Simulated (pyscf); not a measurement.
H₂N–Sn(NH₂)(NH₂)–NH₂ + germylene (GeH₂) [singlet] → H₂N–Sn(NH₂)(NH₂)–NH–GeH₃, an insertion (singlet surface; H–N broken, Ge–N, Ge–H formed). PySCF, gas phase, ωB97X-D3(BJ)/def2-SVP geometries. Energies in eV from the separated reactants.

Small-basis levels: PySCF, no dispersion term, spherical d functions. AM1 to PM7: differences of heats of formation from MOPAC, which are fitted to 298 K values and so differ in kind from electronic energies by zero-point and thermal terms. GFN2-xTB: tblite. Cost: rough CPU time at the saddle relative to B3LYP/6-31G*+LANL2DZ, from one job on a shared machine.

```tsv
level	barrier	reaction energy	cost
MP2/6-31G*+LANL2DZ	0.77	-1.96	0.2
SVWN5/6-31G*+LANL2DZ	-0.04	-2.10	1
M06-2X/6-31G*+LANL2DZ	0.66	-2.03	2
B3LYP/def2-SVP	0.74	-1.63	2
GFN2-xTB	?	-0.88	–
AM1	-0.50	-2.17	–
PM6	?	-2.44	–
ωB97M-D3(BJ)/def2-TZVP	?	-1.67	–
```

**Question.** What belongs in the gaps?

**Answer.** 
- GFN2-xTB, barrier: 1.26
- PM6, barrier: -0.60
- ωB97M-D3(BJ)/def2-TZVP, barrier: 0.87

Against the last row the barrier runs from -1.47 (PM6) to +0.40 eV (GFN2-xTB). At SVWN5/6-31G*+LANL2DZ, AM1, PM6 this geometry lies under one side, so the entry may be no barrier of that level: it is a single point on another level's saddle. ωB97M-D3(BJ)/def2-TZVP has limits of its own. On the reactant side the descent ends in an adduct with a Ge–N contact (not fully relaxed), 1.58 eV under the separated species and 2.26 eV under the saddle at ωB97X-D3(BJ)/def2-TZVP. What is counted as formed (Ge–N) is already present as a longer contact in the reactant adduct; forming that adduct is a step of its own. At ωB97X-D3(BJ)/def2-TZVP the barrier from the zero used here is 0.68 eV. This is the saddle that the search found; another between the same sides may lie lower. In the def2 sets elements up to Kr have no core potential. In the def2 sets elements past Kr carry core potentials, without spin-orbit coupling.
